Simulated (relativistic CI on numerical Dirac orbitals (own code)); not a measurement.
**Forbidden lines of Mt LXXII**

Method of calculation: Dirac-Coulomb-Breit CI, separate exchange-only KLI orbitals for each configuration, model QED, unscaled Slater integrals (own radial code, finite nucleus).

Configurations in the expansion (outside the closed core [Ar] 3d10): 4s2.4p6.4d2, 4s2.4p6.4d.4f, 4s2.4p5.4d3, 4s2.4p5.4d2.4f, 4s.4p6.4d3, 4s.4p6.4d2.4f, 4s2.4p6.4f.5s, 4s2.4p6.4d.5s, 4s2.4p6.4d.5p, 4s2.4p6.4d.5d, 4s2.4p5.4d2.5s, 4s2.4p6.4d.5f, 4s2.4p6.5s.5p, 4s2.4p6.4d.5g, 4s2.4p6.4d.6s, 4s.4p6.4d2.5s, 4s2.4p6.4f2, 4s2.4p5.4f3, 4s.4p6.4f3, 4p6.4d4, 4p5.4d5, 4p5.4d4.4f, 4s2.4p6.4f.5p, 4s2.4p5.4f2.5p, 4s.4p6.4f2.5p, 4s2.4p6.5s2, 4s2.4p5.4f.5s2, 4s.4p6.4f.5s2, 4s2.4p6.5p2, 4s2.4p5.4f.5p2, 4s.4p6.4f.5p2, 4s.4p6.4d.5s2, 4s.4p5.4d.4f.5s2, 4p6.4d.4f.5s2. Double excitations out of closed p, d and f shells are left out; levels of such configurations are missing from the list, as are those of other unlisted configurations, and high levels can miss mixing partners. These lack a partner that the ground configuration has and come out too high: 4s2.4p5.4d2.5s, 4s.4p6.4d2.5s.

```csv
λ vac (Å),Lower,Upper,Type,A (s⁻¹),gf,Branching (%)
78.988,4s2.4p6.4d2 3P_1 [6],4s2.4p6.4d2 1S_0 [12],M1,3.86e+07,3.61e-05,99.4
81.951,4s2.4p5.4d3 3G°_5 [19],4s2.4p5.4d3 3H°_6 [57],M1,2.79e+06,3.65e-05,28.6
82.460,4s2.4p6.4d2 3F_3 [3],4s2.4p6.4d2 1D_2 [8],M1,4.19e+06,2.13e-05,12.9
85.034,4s2.4p6.4d2 3F_2 [1],4s2.4p6.4d2 3P_2 [4],M1,1.12e+07,6.07e-05,99.3
85.850,4s2.4p6.4d2 3F_3 [3],4s2.4p6.4d2 3F_4 [7],M1,2.41e+07,2.40e-04,76.0
86.111,4s2.4p5.4d3 5G°_5 [45],4s2.4p5.4d3 3H°_6 [90],M1,1.77e+07,2.56e-04,38.8
86.419,4s2.4p6.4d2 3P_2 [4],4s2.4p6.4d2 1D_2 [8],M1,1.94e+07,1.09e-04,59.7
87.800,4s2.4p5.4d3 3H°_6 [21],4s2.4p5.4d3 3I°_7 [49],M1,8.96e+06,1.55e-04,99.5
88.209,4s2.4p5.4d3 5G°_6 [47],4s2.4p5.4d3 3H°_6 [90],M1,1.79e+07,2.72e-04,39.3
88.221,4s2.4p6.4d2 3P_1 [6],4s2.4p6.4d2 1D_2 [8],M1,8.78e+06,5.12e-05,27.0
89.251,4s2.4p6.4d2 3F_2 [1],4s2.4p6.4d2 3F_3 [3],M1,2.47e+07,2.06e-04,99.9
90.010,4s2.4p5.4d3 1H°_5 [28],4s2.4p5.4d3 3H°_6 [57],M1,5.69e+06,8.99e-05,58.4
90.792,4s2.4p5.4d3 3G°_5 [19],4s2.4p5.4d3 5G°_6 [47],M1,4.80e+06,7.72e-05,19.8
91.090,4s2.4p5.4d3 3H°_6 [21],4s2.4p5.4d3 5G°_6 [47],M1,1.52e+07,2.47e-04,62.8
92.097,4s2.4p6.4d2 1G_4 [5],4s2.4p6.4d2 3F_4 [7],M1,7.54e+06,8.62e-05,23.8
92.226,4s2.4p5.4d3 3G°_5 [52],4s2.4p5.4d3 3H°_6 [90],M1,6.58e+06,1.09e-04,14.4
93.642,4s2.4p6.4d2 3P_0 [2],4s2.4p6.4d2 3P_1 [6],M1,1.37e+07,5.42e-05,89.3
95.448,4s2.4p6.4d.4f 3H°_5 [42],4s2.4p6.4d.4f 3H°_6 [85],M1,1.46e+07,2.59e-04,92.3
100.79,4s2.4p5.4d3 1H°_5 [28],4s2.4p5.4d3 5G°_6 [47],M1,4.16e+06,8.23e-05,17.1
104.41,4s2.4p5.4d2.4f 3I_7 [127],4s2.4p5.4d2.4f 5K_8 [204],M1,1.70e+07,4.73e-04,5.5
```

Terms are leading LS components. Brackets give the number of a level in order of energy, since labels repeat. The list gives strong lines, with weight on those to low levels, among the lowest 400 of 4684 levels, so that lines to higher ones, which can be the strongest, are missing. Levels whose partners in the same complex of configurations lie outside the list can be far off, and so can their lines. Rates are taken at the computed energies, electric ones in the length gauge.

At this charge energies of transitions that change n are usually good to better than 1 %, and those within a shell (Δn = 0) to a few per cent.

Problem. From the table, what is the radiative lifetime of 4s2.4p6.4d2 1D_2?

Solution. The listed rates from this level add up to about 3.24e+07 s⁻¹, 100 % of its decay; with all channels τ = 3.07e-08 s.

LS names give the leading component of a level, which can be under half, so a name can repeat, a term be missing and a line seem to break the LS rules.

The calculation behind this took 7.4 s on one thread of Arm Neoverse V1. The host was shared with other jobs, which can slow a run.
